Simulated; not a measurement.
Consider the ligand exchange at a Ge–C bond: `[CH3][GeH]([CH3])[CH3]` + HBr → `[CH3][GeH]([CH3])[Br]` + CH₄.

Gas-phase electronic energies from the program, PBE0-D4/def2-TZVP geometries. CCSD(T)/CBS is the MP2 limit (def2-TZVPP, def2-QZVPP) plus CCSD(T) − MP2 in def2-TZVPP, frozen cores. This one scheme is used for every species. For Br, Ge outer-core shells are correlated without core-valence functions, which leaves a few kJ/mol of doubt a bond. Scalar relativity is left out up to krypton.

```csv
level,ΔE (kJ/mol)
CCSD(T)/def2-TZVPP,-110.8
MP2/def2-QZVPP,-117.9
```

Problem. What does CCSD(T)/CBS give? (Estimate.)

Solution. Computed: -115.2 kJ/mol. The listed levels differ from it by 4.4, -2.7 kJ/mol.

Largest T1 diagnostic among the species: 0.009.

In def2-TZVPP, CCSD(T) changes the Hartree–Fock value by +21.1 kJ/mol (the triples alone add +1.0 kJ/mol) and MP2 changes it by +16.4 kJ/mol.

CCSD(T)/CBS has its own doubt, a few kJ/mol and more with outer-core shells, so smaller differences from it don't rank the levels.

Wall-clock times of runs on species here: MP2/def2-QZVPP single point (2 runs), 15 to 22 s each. They ran on 2 to 4 threads of AMD EPYC 7R13 or Intel Xeon Platinum 8488C, plus one NVIDIA H100 GPU for one of the runs. Shared hosts and GPUs; development build.
